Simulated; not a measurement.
Species: Ac LXVI. Configuration: [Ar] 3d6. All-electron calculation, Dirac Kohn-Sham, PBEsol, spin-unpolarised, spherical densities, point nucleus; open shells are shared between the two j in proportion to 2j + 1; speed of light set to 411.108 atomic units (3 times the physical value, a model run). Program: a radial shooting solver on a logarithmic mesh with Libxc functionals.

Radial electron density D(r) = 4 pi r^2 rho(r):

| r (bohr) | D(r) (e/bohr) |
|---|---|
| 0.0007009 | 3.197 |
| 0.0008699 | 4.730 |
| 0.001088 | 7.045 |
| 0.001351 | 10.25 |
| 0.001676 | 14.75 |
| 0.002081 | 20.93 |
| 0.002582 | 29.18 |
| 0.00323 | 40.28 |
| 0.004009 | 53.49 |
| 0.004976 | 68.76 |
| 0.006176 | 84.92 |
| 0.007665 | 99.94 |
| 0.009589 | 111.5 |
| 0.0119 | 116.2 |
| 0.01477 | 114.2 |
| 0.01833 | 108.6 |
| 0.02293 | 106.2 |
| 0.02846 | 114.5 |
| 0.03533 | 133.1 |
| 0.04384 | 150.9 |
| 0.05441 | 151.2 |
| 0.06808 | 129.1 |
| 0.08449 | 105.2 |
| 0.1049 | 101.1 |
| 0.1301 | 108.9 |
| 0.1615 | 97.35 |
| 0.2021 | 57.72 |
| 0.2508 | 21.06 |
| 0.3113 | 4.230 |
| 0.3863 | 0.4130 |
| 0.4794 | 0.01669 |

D(r) has 3 maxima, at r = 0.0124, 0.0490, 0.133 bohr, and minima at 0.0219, 0.0976 bohr, inside which lie 1.95, 11.51 electrons.

Timing: the run behind this took 0.07 s on one thread (processor not recorded).
